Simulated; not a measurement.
Program: an electronic-structure code.

Input file:

```yaml
crystal:
  periodic: [false, false, false]
  atoms:
    - { symbol: Ga, position_ang: [-0.027511, 0.000379, 0.015263] }
    - { symbol: H, position_ang: [0.114679, -0.012745, 1.58063] }
    - { symbol: Cl, position_ang: [1.805477, -0.000259, -1.041386] }
    - { symbol: H, position_ang: [-1.285276, -0.004374, -0.89811] }
basis:
  gaussian: { orbitals: def2-SVPD }
hamiltonian:
  xc: b3lyp
  dispersion: d4
md:
  timestep: 1.0
  n_steps: 25
  ensemble: npt_langevin
  temperature: 100.0
  initial_velocities: maxwell_boltzmann
  seed: 351816
  masses: [{ species: H, mass: 2.014 }]
  pressure: 1.0
```

Launched with:

```bash
$ dft run input.yaml --threads 1 --pin off --max-ram 2048MiB --backend cpu --events-out ev --progress --plain --runs-dir out
```

Question: What does the program answer?

Answer: The input was rejected before any iteration.

```
Error: invalid value for `basis.gaussian`: such a run doesn't read md.pressure; remove what it names
```

Timing: the B3LYP-D4/def2-SVPD dynamics run behind this (4 atoms in its input) lasted 0.02 s of wall time on one thread of Arm Neoverse V2. The host was shared, so the time is rough. The program was a development build.
